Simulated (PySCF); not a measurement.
C4H14Al2O2, charge +1, doublet, at a GFN2-xTB geometry of the parent state (such geometries of metal compounds can be far from the true shape) (a state made from the parent by changing its charge; the spin is typed, not shown lowest).

Input for PySCF:
```python
from pyscf import gto, scf, dft

mol = gto.M(
    atom='''
Al    1.399460    0.030247   -0.000936
Al   -1.399460   -0.030247    0.000936
O    -0.025946    1.200463    0.000498
H    -0.046554    2.153906   -0.000095
C     2.326757    0.047898    1.761316
H     2.997098   -0.810218    1.853831
H     1.684533    0.039023    2.646163
H     2.969146    0.927402    1.850779
C     2.324298    0.052628   -1.764426
H     3.003968   -0.798302   -1.854772
H     2.956812    0.938903   -1.857811
H     1.681108    0.033721   -2.648413
O     0.025946   -1.200463   -0.000498
H     0.046554   -2.153906    0.000095
C    -2.324298   -0.052628    1.764426
H    -2.956812   -0.938903    1.857811
H    -3.003968    0.798302    1.854772
H    -1.681108   -0.033721    2.648413
C    -2.326757   -0.047898   -1.761316
H    -2.969146   -0.927402   -1.850779
H    -1.684533   -0.039023   -2.646163
H    -2.997098    0.810218   -1.853831
''',
    basis='3-21g',
    charge=1,
    spin=1,
    verbose=4,
)

mf = dft.UKS(mol)
mf.xc = 'pbe'
mf = mf.density_fit(auxbasis='def2-universal-jkfit')
mf.kernel()
```

Task: What does this run give for the number of basis functions, Mulliken (on the basis functions themselves) charges in atom order?

Result: 
```
Quantity                                                                                                                                                                                                                                                                                Value
------------------------------------------------------------------  -------------------------------------------------------------------------------------------------------------------------------------------------------------------------------------------------------------------------
number of basis functions                                                                                                                                                                                                                                                                 108
Mulliken (on the basis functions themselves) charges in atom order  Al1 1.16, Al2 1.16, O3 -0.72, H4 0.45, C5 -1.01, H6 0.27, H7 0.27, H8 0.27, C9 -1.01, H10 0.27, H11 0.27, H12 0.27, O13 -0.72, H14 0.45, C15 -1.01, H16 0.27, H17 0.27, H18 0.27, C19 -1.01, H20 0.27, H21 0.27, H22 0.27
```

These values belong to the state on which the SCF converged, which isn't shown to be the lowest.
